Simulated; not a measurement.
C₆H₁₄N₄O₂W⁺, that is cis-WO2(fmdMe)2 with one electron fewer. The state is a doublet with charge 1. Geometry PBE-D4/def2-SVP.

```xyz
27

W     0.1561    1.2132    0.6662
O    -1.0337    2.0260    1.6108
O     1.5758    2.1886    0.7035
N    -1.3688   -0.1698   -0.5162
C    -2.2672   -1.2884   -0.4476
C    -1.2440    0.6088   -1.5785
N    -0.3716    1.6042   -1.3637
C    -0.0461    2.6514   -2.3017
H    -1.7720   -2.1447    0.0567
H    -2.6335   -1.6119   -1.4446
H    -3.1447   -1.0234    0.1851
H    -1.7805    0.4761   -2.5433
H    -0.4370    3.6254   -1.9329
H    -0.4796    2.4458   -3.3009
H     1.0553    2.7600   -2.3801
N     0.5293   -0.3788    2.0366
C     0.3158   -0.5551    3.4529
C     1.1625   -1.2431    1.2303
N     1.2459   -0.7852   -0.0082
C     1.9107   -1.4820   -1.0737
H     0.9265    0.1799    4.0224
H     0.5913   -1.5786    3.7771
H    -0.7451   -0.3493    3.7039
H     1.5562   -2.2203    1.5855
H     1.3148   -1.4083   -2.0076
H     2.0979   -2.5516   -0.8417
H     2.8857   -0.9890   -1.2902
```

In the def2 sets W takes a core potential; there is no spin–orbit coupling. Single mean-field runs in def2-TZVP are fitted with def2-universal-jkfit. The name describes the singlet; other states may take another shape.

Problem. Estimate the α-spin orbital energies around the gap (eV) with PBE-D4/def2-TZVP, PBE0-D4/def2-TZVP.

Solution. 
```
orbital  PBE-D4/def2-TZVP  PBE0-D4/def2-TZVP
 HOMO−5            -11.95             -13.41
 HOMO−4            -11.37             -12.97
 HOMO−3            -11.10             -12.65
 HOMO−2            -10.56             -12.10
 HOMO−1            -10.32             -11.72
   HOMO            -10.05             -11.42
   LUMO             -6.68              -5.79
 LUMO+1             -6.44              -5.58
 LUMO+2             -5.43              -4.47
 LUMO+3             -5.29              -4.40
 LUMO+4             -4.98              -4.05
 LUMO+5             -3.82              -2.94
 β HOMO             -9.79             -10.43
 β LUMO             -9.47              -8.99
```

Wall times with 27 atoms in the input: PBE-D4/def2-TZVP single point, 9 s; PBE0-D4/def2-TZVP single point, 9.5 s. They ran on one NVIDIA H100 GPU, with 2 threads of AMD EPYC 7R13. Launch command: `dft run in.yaml --threads 2 --pin off --events-out ev --progress --plain --max-ram 32768MiB --backend cuda --devices 0, --max-vram 18GiB`. This isn't a like-for-like benchmark. The hosts and some GPUs were shared, and the program was a development build.
